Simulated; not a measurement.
Values are calculated unless marked as measured or tabulated.
The osmium ion Os+, 75 electrons, occupied as [Xe] 4f14 5d6 7s1 (not the ground configuration). Level of theory: Dirac Kohn-Sham, exchange-only LDA, spin-unpolarised, spherical densities, finite nucleus; open shells fill j = l - 1/2 first; Fermi nuclear charge, rms radius 5.4126 fm (a radial shooting solver on a logarithmic mesh with Libxc functionals).

Normalised radial functions P(r) = r R(r) (large component), r in bohr:

r	5p1/2	4f5/2	4f7/2
0.000662	0.0048	0.0000	0.0000
0.0007768	0.0057	0.0000	0.0000
0.000919	0.0068	0.0000	0.0000
0.001078	0.0080	0.0000	0.0000
0.001276	0.0096	0.0000	0.0000
0.001497	0.0114	0.0000	0.0000
0.001771	0.0137	0.0000	0.0000
0.002078	0.0165	0.0000	0.0000
0.002458	0.0200	0.0000	0.0000
0.002885	0.0242	0.0000	0.0000
0.003413	0.0296	0.0000	0.0000
0.004005	0.0360	0.0000	0.0000
0.004737	0.0443	0.0000	0.0000
0.005559	0.0541	0.0000	0.0000
0.006576	0.0666	0.0000	0.0000
0.007717	0.0811	0.0000	0.0000
0.009129	0.0994	0.0001	0.0001
0.01071	0.1199	0.0002	0.0001
0.01267	0.1448	0.0003	0.0002
0.01487	0.1714	0.0005	0.0004
0.01759	0.2013	0.0009	0.0007
0.02065	0.2301	0.0015	0.0013
0.02442	0.2575	0.0028	0.0024
0.02866	0.2770	0.0048	0.0042
0.0339	0.2846	0.0083	0.0075
0.03978	0.2730	0.0141	0.0129
0.04706	0.2339	0.0241	0.0222
0.05523	0.1658	0.0394	0.0367
0.06533	0.0607	0.0648	0.0609
0.07667	-0.0654	0.1018	0.0963
0.09069	-0.2081	0.1592	0.1516
0.1064	-0.3274	0.2370	0.2270
0.1259	-0.3985	0.3478	0.3350
0.1477	-0.3810	0.4838	0.4681
0.1748	-0.2529	0.6562	0.6379
0.2051	-0.0357	0.8399	0.8199
0.2426	0.2422	1.0353	1.0148
0.2847	0.4752	1.2000	1.1808
0.3368	0.5929	1.3225	1.3067
0.3952	0.5222	1.3699	1.3589
0.4675	0.2503	1.3369	1.3322
0.5487	-0.1385	1.2323	1.2335
0.649	-0.5749	1.0635	1.0702
0.7616	-0.9099	0.8702	0.8806
0.901	-1.0964	0.6597	0.6721
1.057	-1.0953	0.4738	0.4864
1.251	-0.9422	0.3104	0.3215
1.468	-0.7175	0.1919	0.2008
1.736	-0.4723	0.1058	0.1122
2.038	-0.2784	0.0545	0.0586
2.41	-0.1377	0.0242	0.0265
2.828	-0.0601	0.0098	0.0109
3.346	-0.0208	0.0032	0.0037
3.926	-0.0061	0.0009	0.0011
4.645	-0.0013	0.0002	0.0002
5.451	-0.0002	0.0000	0.0000
6.448	0.0000	0.0000	0.0000
7.566	0.0000	0.0000	0.0000
8.951	0.0000	0.0000	0.0000
10.5	0.0000	0.0000	0.0000
12.43	0.0000	0.0000	0.0000
14.58	0.0000	0.0000	0.0000
17.25	0.0000	0.0000	0.0000
20.24	0.0000	0.0000	0.0000

5p1/2: eigenvalue -70.663 eV, 3 radial nodes at r = 0.0708, 0.210, 0.520 bohr, <r> = 1.10 bohr, 90 % of the charge inside 1.60 bohr. 4f5/2: eigenvalue -64.086 eV, 0 radial nodes, <r> = 0.553 bohr, 90 % of the charge inside 0.903 bohr. 4f7/2: eigenvalue -61.281 eV, 0 radial nodes, <r> = 0.561 bohr, 90 % of the charge inside 0.917 bohr.

The run behind this needed 0.16 s of wall time on one thread (processor not recorded).
